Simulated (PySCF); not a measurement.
# What settings do to a single point of [Pt2H5]−

The sound run of [Pt2H5]− (singlet) uses PySCF 2.14.0, RKS r2SCAN, Pt def2-SVP with ECP60, H def2-SVP; non-relativistic Hamiltonian with scalar-relativistic core potentials where named; density fitting; no spin-orbit coupling, grid (50, 194), threshold 1e-8 Eh and 55 cycles, at the relaxed geometry:

```xyz
7

Pt    0.0057    0.0000    1.3700
Pt    0.0057    0.0000   -1.3700
H     1.0204    0.0000    0.0000
H    -0.5789    0.8593    0.0000
H    -0.5789   -0.8593    0.0000
H     0.2446    0.0000    3.0173
H     0.2446    0.0000   -3.0173
```

There Pt1 has a Mulliken charge of -0.26 e and the dipole about the centre of mass is 0.69 D. Each run below changes one thing and starts from free metal ions and neutral atoms unless it says otherwise; with 55 cycles, smearing, a level shift and second-order steps follow where DIIS fails, and their cycles count. Energy shifts count from the sound run.

| change | outcome | cycles | energy shift (eV) | largest force component (eV/Å) | charge on Pt1 (e) | dipole about the centre of mass (D) |
| --- | --- | --- | --- | --- | --- | --- |
| spin (2S) set to 12, limit 71 cycles | converged | 21 | 33.20 | 6.38 | -0.36 | 0.08 |
| start from a density of up to 30 smeared cycles (not counted) | converged | 8 | 0.0000 | 0.01 | -0.26 | 0.69 |

Problem. One further run converged with energy shift (eV) 10.79, largest force component (eV/Å) 32.72, charge on Pt1 (e) 0.09, dipole about the centre of mass (D) 2.35. Which change was it?
A. grid (30, 86)
B. threshold 0.001
C. H7 put 1.1 Å from Pt1, limit 59 cycles

Solution. C.

Problem. And the other changes listed?

Solution. 
```tsv
change	outcome	cycles	energy shift (eV)	largest force component (eV/Å)	charge on Pt1 (e)	dipole about the centre of mass (D)
threshold 0.001	converged	6	0.0008	0.03	-0.26	0.80
grid (30, 86)	converged	11	-0.12	0.25	-0.26	0.69
```

Unsound on purpose, so not properties of the compound: spin (2S) set to 12, limit 71 cycles; H7 put 1.1 Å from Pt1, limit 59 cycles.

Forces carry noise of the integration grid, about 0.01 to 0.03 eV/Å.

No frequency check is given that shows the relaxed geometry to be a minimum.

Run times: 7 timed runs behind this (inputs of 7 atoms) needed 3.4 to 20 s of wall time each (median 5.9 s), on 2 threads of Arm Neoverse V1. The hosts were shared with other jobs.
